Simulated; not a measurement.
Task: The mean radii <r> (bohr) of the occupied orbitals of an atom or ion are listed with their occupations. All-electron calculation, Dirac Kohn-Sham, relativistic LDA (MacDonald-Vosko exchange, VWN5 correlation), spin-unpolarised, spherical densities, finite nucleus; Fermi nuclear charge, rms radius of each element as measured or else 0.836 A^(1/3) + 0.57 fm. Program: a radial shooting solver on a logarithmic mesh with Libxc functionals.

| orbital | occ. | <r> |
|---|---|---|
| 1s1/2 | 2 | 0.01077 |
| 2s1/2 | 2 | 0.04420 |
| 2p1/2 | 2 | 0.03479 |
| 2p3/2 | 4 | 0.04722 |
| 3s1/2 | 2 | 0.1162 |
| 3p1/2 | 2 | 0.1079 |
| 3p3/2 | 4 | 0.1300 |
| 3d3/2 | 4 | 0.1110 |
| 3d5/2 | 6 | 0.1172 |
| 4s1/2 | 2 | 0.2489 |
| 4p1/2 | 2 | 0.2446 |
| 4p3/2 | 4 | 0.2852 |
| 4d3/2 | 4 | 0.2765 |
| 4d5/2 | 6 | 0.2876 |
| 4f5/2 | 6 | 0.2663 |
| 4f7/2 | 8 | 0.2714 |
| 5s1/2 | 2 | 0.4846 |
| 5p1/2 | 2 | 0.4918 |
| 5p3/2 | 4 | 0.5597 |
| 5d3/2 | 3 | 0.5801 |
| 5d5/2 | 6 | 0.5979 |
| 5f5/2 | 1 | 0.6333 |

Name the element and its charge.

Result: Z = 107, bohrium, charge +29: Bh29+ in [Xe] 4f14 5d(3/2: 3, 5/2: 6) 5f(5/2: 1, 7/2: 0). The 1s radius gives Z: for a bare nucleus <r> = (2 gamma + 1)/(2Z) with gamma = sqrt(1 - (Z/c)^2), 0.01051 bohr for Z = 107, and screening makes it slightly larger (0.01077 here). The occupations add up to 78, and the charge is Z minus that.

Run time: the calculation behind this took 0.18 s of wall time on one thread (processor not recorded).
